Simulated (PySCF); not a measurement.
## [Lr(H2O)]3+ at several levels of theory

Computed with PySCF 2.14.0 (density fitting, no spin-orbit coupling) at the geometry relaxed with PBE0:

```xyz
4
[Lr(H2O)]3+ (singlet)
Lr    0.0000    0.0000    0.0305
O     0.0000    0.0000    2.1662
H     0.7836    0.0000    2.7937
H    -0.7836    0.0000    2.7937
```

| level | basis | state | HOMO (eV) | gap (eV) | charge on Lr1 (e) | population of f-type functions on Lr1 (core shells left out) | dipole about the centre of mass (D) | largest force component (eV/Å) |
| --- | --- | --- | --- | --- | --- | --- | --- | --- |
| PBE0 | Lr Stuttgart RSC 1997 with ECP60, O def2-SVP, H def2-SVP | singlet | -28.62 | 6.99 | 2.52 | 14.03 | 4.65 | 0.00 |
| r2SCAN | the same | singlet | -27.31 | 5.38 | 2.51 | 14.03 | 4.80 | 0.29 |
| PBE0 | Lr Stuttgart RSC 1997 with ECP60, O def2-TZVP, H def2-TZVP | singlet | -28.56 | 6.95 | 2.62 | 14.01 | 4.69 | 0.32 |

Charges are Mulliken's, which hang on the basis. The relaxation used the grid (50, 194), these runs (75, 302) or, all-electron (x2c bases, spin-free X2C Hamiltonian), (99, 590).

Q: What does B3LYP with Lr Stuttgart RSC 1997 with ECP60, O def2-SVP, H def2-SVP give here?

A: state singlet, HOMO (eV) -28.35, gap (eV) 6.14, charge on Lr1 (e) 2.50, population of f-type functions on Lr1 (core shells left out) 14.03, dipole about the centre of mass (D) 4.73, largest force component (eV/Å) 0.18. Time: 8.3 s on 2 threads of Arm Neoverse N1 (shared host), from an already converged density.

In the first row's basis the gap widens with exact exchange: 5.4 eV for r2SCAN (none); 6.1 to 7.0 eV for B3LYP, PBE0 (a fixed share).

No other spin state of this charge was computed.
